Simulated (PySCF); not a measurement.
[Tl(NC)2]− at several levels of theory

Computed with PySCF 2.14.0 (density fitting, no spin-orbit coupling) at the geometry relaxed with B3LYP:

```xyz
5
[Tl(NC)2]− (singlet)
Tl    1.3562   -0.0944    0.0000
N    -0.2310    0.0161    1.8394
C    -0.6283    0.0437    2.9498
N    -0.2310    0.0161   -1.8394
C    -0.6283    0.0437   -2.9498
```

| level | basis | state | HOMO (eV) | gap (eV) | charge on Tl1 (e) | dipole about the centre of mass (D) | largest force component (eV/Å) |
| --- | --- | --- | --- | --- | --- | --- | --- |
| B3LYP | Tl def2-SVP with ECP60, N def2-SVP, C def2-SVP | singlet | -2.65 | 4.55 | 0.30 | 8.52 | 0.00 |
| M06-L | the same | singlet | -1.68 | 3.58 | 0.38 | 8.71 | 0.38 |
| CAM-B3LYP | the same | singlet | -4.23 | 7.14 | 0.32 | 8.58 | 0.65 |
| TPSSh | the same | singlet | -2.18 | 4.07 | 0.32 | 8.55 | 0.48 |
| B3LYP | Tl def2-TZVP with ECP60, N def2-TZVP, C def2-TZVP | singlet | -2.98 | 4.70 | 0.42 | 8.89 | 0.88 |
| B3LYP | Tl x2c-SVPall, N x2c-SVPall, C x2c-SVPall | singlet | -2.65 | 4.58 | 0.34 | 8.59 | 0.43 |

Charges are Mulliken's, which hang on the basis. The relaxation used the grid (50, 194), these runs (75, 302) or, all-electron (x2c bases, spin-free X2C Hamiltonian), (99, 590).

Q: What does PBE with Tl def2-SVP with ECP60, N def2-SVP, C def2-SVP give here?

A: state singlet, HOMO (eV) -1.50, gap (eV) 3.00, charge on Tl1 (e) 0.23, dipole about the centre of mass (D) 8.37, largest force component (eV/Å) 1.16. Time: 2.9 s on 2 threads of Arm Neoverse V1, with other jobs on the host, from an already converged density.

In the first row's basis the gap widens with exact exchange: 3.0 to 3.6 eV for PBE, M06-L (none); 4.1 to 4.6 eV for TPSSh, B3LYP (a fixed share); 7.1 eV for CAM-B3LYP (rising or full at long range).
